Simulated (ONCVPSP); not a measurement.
PBE ONCV dataset for polonium (Po), scalar-relativistic all-electron reference.

ONCVPSP 4.0.1 was run on this input:

```
# ATOM AND REFERENCE CONFIGURATION
# atsym  z   nc   nv     iexc    psfile
  Po 84.00   12    3        4      upf
#
#   n    l    f
    1    0    2.00
    2    0    2.00
    2    1    6.00
    3    0    2.00
    3    1    6.00
    3    2   10.00
    4    0    2.00
    4    1    6.00
    4    2   10.00
    4    3   14.00
    5    0    2.00
    5    1    6.00
    5    2   10.00
    6    0    2.00
    6    1    2.50
#
# PSEUDOPOTENTIAL AND OPTIMIZATION
# lmax
    2
#
#   l,   rc,      ep,       ncon, nbas, qcut
    0    1.50    0.00    4    7    4.30
    1    2.10    0.00    4    8    4.10
    2    1.50    0.00    4    9   12.40
#
# LOCAL POTENTIAL
# lloc, lpopt,  rc(5),   dvloc0
    4    4    1.50    1.00
#
# VANDERBILT-KLEINMAN-BYLANDER PROJECTORs
# l, nproj, debl
    0    3    3.00
    1    2    1.30
    2    2    0.40
#
# MODEL CORE CHARGE
# icmod, fcfact, rcfact
    3    4.50    1.05
#
# LOG DERIVATIVE ANALYSIS
# epsh1, epsh2, depsh
   -3.00    5.00    0.02
#
# OUTPUT GRID
# rlmax, drl
    6.00    0.01
#
# TEST CONFIGURATIONS
# ncnf
    4
# nvcnf
#   n    l    f
    3
    5    2   10.00
    6    0    2.00
    6    1    4.00
#
    3
    5    2   10.00
    6    0    2.00
    6    1    3.00
#
    3
    5    2   10.00
    6    0    2.00
    6    1    2.00
#
    3
    5    2    9.00
    6    0    2.00
    6    1    4.00
#
```

Command:

```bash
oncvpsp.x < Po.dat > Po.out
```

Output (shortened: citation, most of the input echo, consistency checks and plot data are left out):

```
ONCVPSP  (Optimized Norm-Conservinng Vanderbilt PSeudopotential)
scalar-relativistic version 4.0.1

#   n    l    f        energy (Ha)
    1    0    2.00    -3.4288601E+03
    2    0    2.00    -6.1924032E+02
    2    1    6.00    -5.2810970E+02
    3    0    2.00    -1.5066279E+02
    3    1    6.00    -1.2472815E+02
    3    2   10.00    -9.9132505E+01
    4    0    2.00    -3.5418042E+01
    4    1    6.00    -2.6925411E+01
    4    2   10.00    -1.7357126E+01
    4    3   14.00    -6.8541058E+00
    5    0    2.00    -6.8077954E+00
    5    1    6.00    -4.3922930E+00
    5    2   10.00    -1.7086289E+00
    6    0    2.00    -1.0796467E+00
    6    1    2.50    -6.2378762E-01

Reference configufation results
  iterations    26
  all-electron total energy (Ha)   -2.21921016D+04

Begin loop to  construct optimized pseudo wave functions
and semi-local pseudopoentials for all angular momenta

   Wellstate for l =  0  n =  8
     eigenvalue =   1.9204
     asymptotic potential =   2.4204
     half-point radius =  3.2859

   Wellstate for l =  0  n =  9
     eigenvalue =   4.9204
     asymptotic potential =   5.4204
     half-point radius =  3.0869

Calculating optimized projector #   1

 for l=   0

    Fraction of norm inside rc  0.211005
    Optimizing pswf for qcut=   4.30 a_B^-1,  ecut=   9.26 Ha

optimize: ERROR ps0norm > uunorm, code will stop
```

The run stopped because the continuity conditions at rc already need more norm inside rc than the all-electron wave has, so norm conservation cannot be met.

The run took about 0.26 s on one core of a shared server CPU.
